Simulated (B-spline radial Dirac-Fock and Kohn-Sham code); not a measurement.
# X-ray scattering factor of Es⁷⁵⁺

System: einsteinium as Es⁷⁵⁺, [Ar] 3d6.

Method: Dirac-Fock orbitals of the configuration average with a finite nucleus. Computed with a radial atomic solver. f₀ is the Fourier transform of the spherical electron density, S the Waller-Hartree incoherent function, and s = sin θ/λ. The electron scattering factor follows from the Mott-Bethe formula f_e = 0.023934 Å⁻¹·(Z − f₀)/s².

```
s (Å⁻¹)      f₀       S  f_e (Å)
      0  24.000   0.000        –
   0.05  23.995   0.005  718.069
    0.1  23.979   0.019  179.554
   0.15  23.954   0.042   79.829
    0.2  23.918   0.075   44.925
   0.25  23.872   0.118   28.770
    0.3  23.816   0.169   19.994
   0.35  23.751   0.229   14.702
    0.4  23.675   0.299   11.268
   0.45  23.590   0.377    8.913
    0.5  23.495   0.463    7.229
    0.6  23.277   0.661    5.034
    0.7  23.024   0.890    3.711
    0.8  22.736   1.149    2.852
    0.9  22.417   1.434    2.263
      1  22.067   1.744    1.841
    1.1  21.690   2.076    1.529
    1.2  21.287   2.428    1.292
    1.4  20.417   3.178    0.960
    1.6  19.476   3.974    0.743
    1.8  18.488   4.796    0.595
      2  17.472   5.626    0.488
    2.5  14.938   7.654    0.322
      3  12.601   9.503    0.230
    3.5  10.611  11.121    0.173
      4   9.023  12.509    0.135
      5   6.925  14.712    0.088
      6   5.785  16.359    0.062
```

f₀ starts at the number of electrons, 24, and has fallen to half at s ≈ 3.15 Å⁻¹. The sum of ⟨r²⟩ over the electrons is 0.2783 bohr². For an ion f_e diverges as s goes to zero, because of the net charge.
